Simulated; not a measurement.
Results of a calculation; reference values are marked as such.
Neutral meitnerium, configuration [Rn] 5f14 6d7 7s2 (a chosen configuration; the ground configuration is not known). Level of theory: Dirac Kohn-Sham, exchange-only B88, spin-unpolarised, spherical densities, finite nucleus; open shells fill j = l - 1/2 first; Fermi nuclear charge, rms radius 6.02 fm (estimated from 0.836 A^(1/3) + 0.57 fm) (a radial shooting solver on a logarithmic mesh with Libxc functionals).

Unscreened Slater integrals over Kohn-Sham orbitals (hartree). Large and small components are both included. Empty in this configuration: 7p1/2.

F0(6d5/2,6d5/2): 0.43152
F2(6d5/2,6d5/2): 0.22073
F4(6d5/2,6d5/2): 0.14467
F0(6d5/2,6d3/2): 0.45209
F2(6d5/2,6d3/2): 0.23162
G2(6d5/2,6d3/2): 0.23027
G4(6d5/2,6d3/2): 0.15157
F0(6d5/2,7s1/2): 0.36533
G2(6d5/2,7s1/2): 0.14200
F0(6d5/2,6p3/2): 0.51420
F2(6d5/2,6p3/2): 0.24117
G1(6d5/2,6p3/2): 0.26939
G3(6d5/2,6p3/2): 0.16776
F0(6d5/2,7p1/2): 0.28727
G3(6d5/2,7p1/2): 0.064660
F0(6d3/2,6d3/2): 0.47576
F2(6d3/2,6d3/2): 0.24659
F0(6d3/2,7s1/2): 0.37644
G2(6d3/2,7s1/2): 0.12798
F0(6d3/2,6p3/2): 0.54982
F2(6d3/2,6p3/2): 0.27141
G1(6d3/2,6p3/2): 0.32104
G3(6d3/2,6p3/2): 0.19976
F0(6d3/2,7p1/2): 0.29263
G1(6d3/2,7p1/2): 0.080831
F0(7s1/2,7s1/2): 0.32966
F0(7s1/2,6p3/2): 0.40475
G1(7s1/2,6p3/2): 0.054458
F0(7s1/2,7p1/2): 0.27059
G1(7s1/2,7p1/2): 0.16387
F0(6p3/2,6p3/2): 0.67617
F2(6p3/2,6p3/2): 0.36968
F0(6p3/2,7p1/2): 0.30511
G2(6p3/2,7p1/2): 0.017755
F0(7p1/2,7p1/2): 0.23484

Time and hardware: the run behind this took 0.21 s of wall time on one thread (processor not recorded).
